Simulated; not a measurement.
Values are calculated unless marked as measured or tabulated.
Md XXXIII, 69 electrons, occupied as [Xe] 4f14 5d1. Level of theory: scalar-relativistic Kohn-Sham, LDA (Slater exchange, VWN5 correlation), spin-polarised, spherical densities, finite nucleus; open shells are filled with parallel spins first (spin-orbit coupling, left out, can overturn this in heavy ions); Fermi nuclear charge, rms radius 5.89 fm (estimated from 0.836 A^(1/3) + 0.57 fm) (a radial shooting solver on a logarithmic mesh with Libxc functionals). Some entries of the table are withheld. Estimate them.

| orbital | occ. | eigenvalue (eV) | r(max) (bohr) |
|---|---|---|---|
| 1s up | 1 | -147082.6 | 0.006783 |
| 1s down | 1 | -147082.6 | 0.006783 |
| 2s up | 1 | -29328.26 | 0.04157 |
| 2s down | 1 | -29327.88 | 0.04157 |
| 2p up | 3 | -23670.51 | 0.03660 |
| 2p down | 3 | -23670.16 | 0.03660 |
| 3s up | 1 | -8326.302 | 0.1185 |
| 3s down | 1 | -8326.086 | 0.1185 |
| 3p up | 3 | -6787.084 | 0.1236 |
| 3p down | 3 | -6786.859 | 0.1236 |
| 3d up | 5 | -5641.216 | 0.1015 |
| 3d down | 5 | -5640.908 | 0.1015 |
| 4s up | 1 | -2904.561 | 0.2618 |
| 4s down | 1 | -2904.188 | 0.2618 |
| 4p up | 3 | -2398.999 | 0.2841 |
| 4p down | 3 | -2398.615 | 0.2841 |
| 4d up | 5 | -1959.840 | 0.2857 |
| 4d down | 5 | -1959.391 | 0.2857 |
| 4f up | 7 | -1522.409 | 0.2421 |
| 4f down | 7 | -1521.962 | 0.2421 |
| 5s up | 1 | -1324.135 | 0.5184 |
| 5s down | 1 | -1322.466 | 0.5181 |
| 5p up | 3 | -1141.813 | 0.5713 |
| 5p down | 3 | -1139.915 | 0.5710 |
| 5d up | 1 | (1) | 0.6130 |
| 5d down | 0 | (2) | 0.6126 |
| 6s up | 0 | -760.0393 | 0.9080 |
| 6s down | 0 | -758.5636 | 0.9083 |
| 6p up | 0 | (3) | 0.9940 |
| 6p down | 0 | (4) | 0.9946 |

Answer. 
(1) 5d up eigenvalue (eV): -968.1558
(2) 5d down eigenvalue (eV): -966.1761
(3) 6p up eigenvalue (eV): -676.4125
(4) 6p down eigenvalue (eV): -675.1589

Time and hardware: the run behind this needed 0.28 s on one thread (processor not recorded).
